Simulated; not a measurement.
`C[SiH2][NH][ZnH]` + `BO` → `BO[SiH2]C` + `[NH2][ZnH]` at 600 K and 1 bar (ligand exchange at the Si–N bond).

Computed with an electronic-structure code on PBE0-D4/def2-TZVP structures; ΔE is electronic, products minus reactants. CCSD(T)/CBS is the MP2 limit (def2-TZVPP, def2-QZVPP) plus CCSD(T) − MP2 in def2-TZVPP, frozen cores. This one scheme is used for every species. Scalar relativity is left out up to krypton. One conformer a species, not always the lowest.

```json
{"species": "`C[SiH2][NH][ZnH]`", "CCSD(T)/CBS energy (Eh)": "-2164.46335", "H − E (kJ/mol)": "263.6", "S (J/(mol·K))": "454.8"}
{"species": "`BO`", "CCSD(T)/CBS energy (Eh)": "-101.80414", "H − E (kJ/mol)": "119.7", "S (J/(mol·K))": "267.1"}
{"species": "`BO[SiH2]C`", "CCSD(T)/CBS energy (Eh)": "-431.39483", "H − E (kJ/mol)": "268.9", "S (J/(mol·K))": "420.5"}
{"species": "`[NH2][ZnH]`", "CCSD(T)/CBS energy (Eh)": "-1834.88092", "H − E (kJ/mol)": "113.5", "S (J/(mol·K))": "307.4"}
```

H − E and S are ideal-gas, rigid-rotor, harmonic terms from PBE0-D4/def2-TZVP, for one conformer and one mirror image of each species. 1 Eh = 2625.50 kJ/mol, R = 8.31446 J/(mol·K).

Q: By hand: ΔE, ΔH, ΔS and ΔG.

A: ΔE = (-431.39483) + (-1834.88092) − (-2164.46335) − (-101.80414) = -0.00826 Eh = -21.7 kJ/mol. Δ(H − E) = 268.9 + 113.5 − 263.6 − 119.7 = -0.9, so ΔH = -22.6 kJ/mol. ΔS = 420.5 + 307.4 − 454.8 − 267.1 = 6.0 J/(mol·K). ΔG = -22.6 − 600 × (6.0)/1000 = -26.2 kJ/mol.

Q: By hand: the equilibrium constant, and the temperature at which ΔG would vanish if ΔH and ΔS stayed fixed.

A: log₁₀ K = −ΔG/(RT ln 10) = 2.3. ΔH and −TΔS have one sign here, so there is no such temperature.

The number of gas molecules stays the same, so ΔS is small and ΔH decides. A doubt of 5 kJ/mol in ΔE shifts log₁₀ K by 0.4 here. Other conformers and mirror images would add mixing entropy, several J/(mol·K) or more a flexible species. Modes under 60 cm⁻¹, often nearly free rotors, make the harmonic entropy too high. These are equilibria of isolated gas molecules and say nothing of rates. Largest T1 diagnostic: 0.016 (customary marks: 0.02 for closed shells, 0.045 for open ones).

ΔS is within the doubt of such terms, so its sign, and with it that verdict, could turn.

Wall times of runs on species here (5 to 11 atoms): PBE0-D4/def2-TZVPP single point (4 runs), 0.65 to 2.9 s each on 2 to 4 threads; MP2/def2-QZVPP single point, 8.5 s on 2 threads; PBE0-D4/def2-TZVP relaxation (4 runs), 3.9 to 52 s each on 2 to 4 threads; CCSD(T)/def2-QZVPP single point, 37 s on 2 threads; PBE0-D4/def2-TZVP vibrational analysis (4 runs), 13 s to 2.6 min each on 2 to 4 threads; CCSD(T)/def2-TZVPP single point (2 runs), 2.5 to 98 s each on 2 threads. They ran on AMD EPYC 9R45 or Intel Xeon Platinum 8488C (where recorded). Some hosts were shared with other jobs. The program was a development build.
